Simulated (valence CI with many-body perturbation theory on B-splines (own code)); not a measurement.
## Og¹⁰³⁺: calculated level list

Computed by relativistic CI+MBPT: five valence electrons over a frozen Dirac-Fock core [Ne], a basis of 11 s, 11 p, 10 d, 8 f, 5 g, 2 h functions for each j, with the one-electron correlation potential Σ1 (screened to all orders), the two-electron term Σ2, the three-electron term Σ3, Breit, model QED; selected single and double excitations, second order for the rest, scaled by the run's own slope (own B-spline code, finite nucleus).

No measured spectrum was set against this ion. As an estimate, large intervals hold to a few tenths of a per cent, small ones and those within an open d or f shell to about a per cent. Among the levels kept, up to 4400 cm⁻¹ of a level comes from second order outside the variational space, and about a tenth of that is noise between levels of different J, which matters for small intervals. The start configuration was taken from a lighter ion of the sequence.

Levels 46 to 90 of 169, with energies above the lowest level, (3s^2 3p1/2^2 3p3/2) J=3/2. "Leading %" is the weight of the configuration and term that name the level; weights of strongly mixed levels are sums over their largest components and can fall short. In the jj column 3d3/2^4 stands for four electrons in 3d with j = 3/2.

```
No.  Configuration  Term    J  E (Ry)  Leading %                      Leading jj      g
 46       3s²3p3d²   ⁴G°  7/2  411.30         49   3s^2 3p1/2 3d3/2 3d5/2 (98 %)  0.988
 47       3s²3p3d²   ²D°  5/2  411.94         23   3s^2 3p1/2 3d3/2 3d5/2 (87 %)  1.021
 48       3s²3p3d²   ⁴D°  3/2  412.65         43   3s^2 3p1/2 3d3/2 3d5/2 (98 %)  1.112
 49       3s²3p3d²   ²H°  9/2  412.93         57  3s^2 3p1/2 3d3/2 3d5/2 (100 %)  0.972
 50       3s²3p3d²   ⁴P°  1/2  413.19         48   3s^2 3p1/2 3d3/2 3d5/2 (97 %)  1.728
 51       3s²3p3d²   ⁴D°  5/2  418.79         15   3s^2 3p1/2 3d3/2 3d5/2 (79 %)  1.120
 52       3s²3p3d²   ²F°  7/2  419.07         44   3s^2 3p1/2 3d3/2 3d5/2 (87 %)  1.079
 53       3s²3p3d²   ²P°  3/2  420.09         25   3s^2 3p1/2 3d3/2 3d5/2 (84 %)  1.289
 54       3s3p²3d²    ⁴F  7/2  436.78         29  3s 3p1/2^2 3d3/2 3d5/2 (100 %)  1.171
 55       3s3p²3d²    ⁴F  5/2  437.20         25  3s 3p1/2^2 3d3/2 3d5/2 (100 %)  1.147
 56       3s3p²3d²    ⁴P  3/2  438.25         30  3s 3p1/2^2 3d3/2 3d5/2 (100 %)  1.510
 57       3s3p²3d²    ²G  9/2  438.91         32  3s 3p1/2^2 3d3/2 3d5/2 (100 %)  1.125
 58       3s3p²3d²    ²F  5/2  439.64         26  3s 3p1/2^2 3d3/2 3d5/2 (100 %)  1.068
 59       3s3p²3d²    ²G  7/2  440.27         35  3s 3p1/2^2 3d3/2 3d5/2 (100 %)  0.918
 60       3s3p²3d²    ²P  3/2  440.89         23  3s 3p1/2^2 3d3/2 3d5/2 (100 %)  1.088
 61       3s3p²3d²    ²P  1/2  441.73         34  3s 3p1/2^2 3d3/2 3d5/2 (100 %)  1.287
 62       3s²3p3d²   ⁴D°  7/2  464.41         42       3s^2 3p1/2 3d5/2^2 (99 %)  1.222
 63       3s²3p3d²   ²G°  9/2  465.04         39      3s^2 3p1/2 3d5/2^2 (100 %)  1.100
 64       3s²3p3d²   ²P°  3/2  466.00         30      3s^2 3p1/2 3d5/2^2 (100 %)  1.282
 65       3s²3p3d²   ²F°  5/2  466.35         39      3s^2 3p1/2 3d5/2^2 (100 %)  1.056
 66       3s²3p3d²   ²P°  1/2  469.69         70      3s^2 3p1/2 3d5/2^2 (100 %)  0.605
 67       3s²3p²4s    ⁴P  1/2  470.18         45         3s^2 3p1/2^2 4s (100 %)  1.974
 68       3s²3p²4p   ²P°  1/2  480.73         48      3s^2 3p1/2^2 4p1/2 (100 %)  0.634
 69       3s3p²3d²    ⁴F  9/2  489.17         36      3s 3p1/2^2 3d5/2^2 (100 %)  1.248
 70       3s3p²3d²    ⁴P  5/2  491.33         24      3s 3p1/2^2 3d5/2^2 (100 %)  1.319
 71       3s3p²3d²    ²F  7/2  492.41         27      3s 3p1/2^2 3d5/2^2 (100 %)  1.074
 72       3s3p²3d²    ²D  3/2  493.18         28      3s 3p1/2^2 3d5/2^2 (100 %)  1.023
 73       3s3p²3d²    ⁴P  1/2  495.55         42      3s 3p1/2^2 3d5/2^2 (100 %)  1.932
 74         3s²3p³   ²P°  3/2  598.79         50             3s^2 3p3/2^3 (99 %)  1.293
 75       3s²3p²4p   ²P°  3/2  600.10         37      3s^2 3p1/2^2 4p3/2 (100 %)  1.313
 76       3s²3p²4d    ²D  3/2  612.88         44      3s^2 3p1/2^2 4d3/2 (100 %)  0.778
 77          3s3p⁴    ⁴P  3/2  620.26         71         3s 3p1/2 3p3/2^3 (87 %)  1.478
 78          3s3p⁴    ²D  5/2  623.01         61         3s 3p1/2 3p3/2^3 (91 %)  1.272
 79          3s3p⁴    ²P  1/2  625.60         47         3s 3p1/2 3p3/2^3 (72 %)  1.433
 80          3s3p⁴    ²P  3/2  625.89         35         3s 3p1/2 3p3/2^3 (78 %)  1.130
 81       3s²3p²3d    ²F  7/2  630.87         39       3s^2 3p3/2^2 3d3/2 (99 %)  1.067
 82       3s²3p²3d    ²F  5/2  631.51         25       3s^2 3p3/2^2 3d3/2 (91 %)  1.117
 83       3s²3p²3d    ⁴D  3/2  632.46         23       3s^2 3p3/2^2 3d3/2 (77 %)  1.141
 84       3s²3p²3d    ⁴P  1/2  632.89         39       3s^2 3p3/2^2 3d3/2 (72 %)  1.683
 85       3s²3p²4d    ²D  5/2  634.19         38      3s^2 3p1/2^2 4d5/2 (100 %)  1.181
 86       3s²3p²3d    ²D  3/2  634.33         64       3s^2 3p3/2^2 3d3/2 (88 %)  0.784
 87       3s²3p²4f   ²F°  5/2  642.55         43      3s^2 3p1/2^2 4f5/2 (100 %)  0.837
 88        3s3p³3d   ⁶D°  3/2  647.07         29   3s 3p1/2 3p3/2^2 3d3/2 (86 %)  1.243
 89        3s3p³3d   ⁶D°  1/2  648.18         48   3s 3p1/2 3p3/2^2 3d3/2 (99 %)  2.181
 90        3s3p³3d   ⁴F°  5/2  648.61         36   3s 3p1/2 3p3/2^2 3d3/2 (98 %)  1.167
```

Time and hardware: the run behind this needed 3 min (wall time) on one thread of Arm Neoverse V1. The host was shared with other jobs, which can slow a run.
